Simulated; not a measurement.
A set of 12 reactions (redistribution), with CCSD(T)/CBS values in kJ/mol:

| reaction | ΔE |
| --- | --- |
| `N[SiH2]N` + `[SiH3]O[CH2][AlH][Cl]` → `N[SiH](N)O[SiH3]` + `[CH3][AlH][Cl]` | -253.3 |
| `[SiH3]B[SiH2]Cl` + `[SiH3]OCI` → `Cl[SiH2]CI` + `[SiH3]BO[SiH3]` | -237.6 |
| `[CH3][AlH][TeH]` + `C=[C]([SiH3])[GeH3]` → `C=[C]([GeH3])[TeH]` + `[CH3][AlH][SiH3]` | 153.2 |
| `C[S][Mg][SH]` + `CB[SiH2]N` → `[NH2][Mg][SH]` + `CB[SiH2]SC` | 33.7 |
| `[Cl][InH][SeH]` + `NC1C[SiH2]1` → `[SeH]C1C[SiH2]1` + `[NH2][InH][Cl]` | 58.9 |
| `[CH3][Al]([NH2])[Cl]` + `[OH][Ti]([F])([SH])[Cl]` → `[CH3][Al]([NH2])[SH]` + `[OH][Ti]([F])([Cl])[Cl]` | 5.2 |
| `O[SiH2]O[SiH](O)O` + `C=CC#C[SeH]` → `C=C[SiH](O)O[SiH2]O` + `OC#C[SeH]` | 212.6 |
| `[CH3][AlH][TeH]` + `O=C([SiH3])[SeH]` → `[CH3][AlH][Te][SiH3]` + `O=C[SeH]` | -71.6 |
| `C#C[SiH](O)[AlH][CH3]` + `O[SiH3]` → `C#C[SiH2]O` + `[CH3][AlH][O][SiH3]` | -175.9 |
| `[Cl][GeH2][SeH]` + `BC[SiH](N)Cl` → `B[CH2][GeH2][SeH]` + `N[SiH](Cl)Cl` | -22.8 |
| `B[SiH2][B](O)[AlH2]` + `BCCl` → `B[SiH2]B` + `O[B]([AlH2])CCl` | -33.7 |
| `B[CH](C)[GeH3]` + `C=C(F)[SiH3]` → `C=[C]([SiH3])[GeH3]` + `BC(C)F` | 17.8 |

Program: an electronic-structure code. Geometries: PBE0-D4/def2-TZVP. ΔE: electronic, gas phase. CBS: MP2 limit from def2 TZ/QZ plus the TZ coupled-cluster correction, frozen cores. This one scheme is used for every species. DFT in def2-TZVPP. B3LYP here is the variant with VWN-RPA as its local correlation; programs differ in this. def2 core potentials past Kr. For Ge, I, In, Mg, Se, Te, Ti outer-core shells are correlated without core-valence functions, which leaves a few kJ/mol of doubt a bond. Scalar relativity is left out up to krypton. One conformer a species, not always the lowest. Close contacts that the SMILES don't draw, and that count in the energies: Cl···Al 2.60 Å in `O[B]([AlH2])CCl`.

(1) Give the mean, mean absolute and largest difference (level minus CCSD(T)/CBS, kJ/mol) for: PBE-D4, r2SCAN-D4, PBE0-D4, B3LYP-D4, ωB97X-V, ωB97M-V, B2PLYP, PBE, HF/def2-TZVPP, SCS-MP2/def2-TZVPP, CCSD/def2-TZVPP, CCSD(T)/def2-TZVPP, SCS-MP2/def2-QZVPP, HF/CBS(def2). (Best estimate.)

The largest T1 diagnostic in the set is 0.025, for `[OH][Ti]([F])([SH])[Cl]` (customary mark 0.02).

CCSD(T)/CBS is a level of theory with its own doubt, and the functionals carry their triple-zeta basis error, so these figures describe this set and don't rank the functionals.

## Answers

(1) The program gave:
```csv
level,mean,mean absolute,largest
PBE-D4,7.2,13.8,25.7
r2SCAN-D4,4.5,5.6,17.3
PBE0-D4,4.7,9.3,18.2
B3LYP-D4,2.6,4.9,9.6
ωB97X-V,0.5,5.1,-17.3
ωB97M-V,0.7,4.0,-13.7
B2PLYP,1.2,2.9,-7.2
PBE,8.0,13.5,24.1
HF/def2-TZVPP,-1.7,14.3,-23.8
SCS-MP2/def2-TZVPP,-2.6,4.0,-11.5
CCSD/def2-TZVPP,-1.0,2.7,-5.5
CCSD(T)/def2-TZVPP,-0.2,1.7,-3.7
SCS-MP2/def2-QZVPP,-2.6,4.6,-11.9
HF/CBS(def2),-2.2,14.4,-25.2
```

Wall times of runs on species here (5 to 15 atoms): PBE-D4/def2-TZVPP single point (46 runs), 1.1 to 16 s each on 2 to 4 threads, plus one NVIDIA H100 GPU for 3 of the runs; B3LYP-D4/def2-TZVPP single point (46 runs), 1.2 to 14 s each on 2 to 4 threads, plus one NVIDIA H100 GPU for 3 of the runs; wB97X-V/def2-TZVPP single point (46 runs), 2.5 to 16 s each on 2 to 4 threads, plus one NVIDIA H100 GPU for 3 of the runs; CCSD(T)/def2-QZVPP single point (4 runs), 11 to 32 s each on one NVIDIA H100 GPU, with 2 threads; PBE0-D4/def2-TZVP relaxation (46 runs), 6 s to 4.3 min each on 2 to 4 threads, plus one NVIDIA H100 GPU for 4 of the runs; PBE0-D4/def2-TZVP vibrational analysis (27 runs), 22 s to 5.2 min each on 2 to 4 threads. They ran on various AMD EPYC, Arm Neoverse and Intel Xeon processors (where recorded). Some hosts and some GPUs were shared with other jobs. The program was a development build.
